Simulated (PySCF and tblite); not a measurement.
Results of a calculation; reference values are marked as such.
5 regioisomers of C₅H₇B₂NO₅:

```csv
isomer,SMILES
A,[O-:1][n+:2]1[cH:3][cH:4][c:5]([B:6]([OH:7])[OH:8])[cH:9][c:10]1[B:11]([OH:12])[OH:13]
B,[O-:1][n+:2]1[c:3]([B:4]([OH:5])[OH:6])[cH:7][cH:8][cH:9][c:10]1[B:11]([OH:12])[OH:13]
C,[O-:1][n+:2]1[cH:3][c:4]([B:5]([OH:6])[OH:7])[cH:8][cH:9][c:10]1[B:11]([OH:12])[OH:13]
D,[O-:1][n+:2]1[cH:3][c:4]([B:5]([OH:6])[OH:7])[cH:8][c:9]([B:10]([OH:11])[OH:12])[cH:13]1
E,[O-:1][n+:2]1[cH:3][cH:4][cH:5][c:6]([B:7]([OH:8])[OH:9])[c:10]1[B:11]([OH:12])[OH:13]
```

Protocol: conformer search, at most 4 conformers an isomer, GFN2-xTB geometries, energies PBE0/6-31G* (D3(BJ) added where defined), weights at 298.15 K with GFN2-xTB thermal terms. Programs: PySCF with density fitting and tblite.

(1) Rank the isomers by free energy at 298.15 K.

The search found a single conformer for at least one isomer; other rotamers may be missing.

Results:

(1) 
| isomer | ΔG (kcal/mol) | ΔE, lowest conformer | conformers | largest weight % | rms dipole (D) |
| --- | --- | --- | --- | --- | --- |
| B | 0.0 | 0.0 | 1 | 100 | 2.36 |
| A | 10.2 | 11.4 | 1 | 100 | 6.19 |
| C | 10.9 | 12.0 | 1 | 100 | 6.11 |
| E | 12.0 | 13.4 | 2 | 100 | 3.19 |
| D | 24.5 | 26.6 | 2 | 54 | 6.67 |

Run time: the run behind this (20 atoms in its input) took 6.7 min of wall time on one thread of Arm Neoverse V1, with a peak memory of 0.99 GiB. The host was shared, so the time is rough.
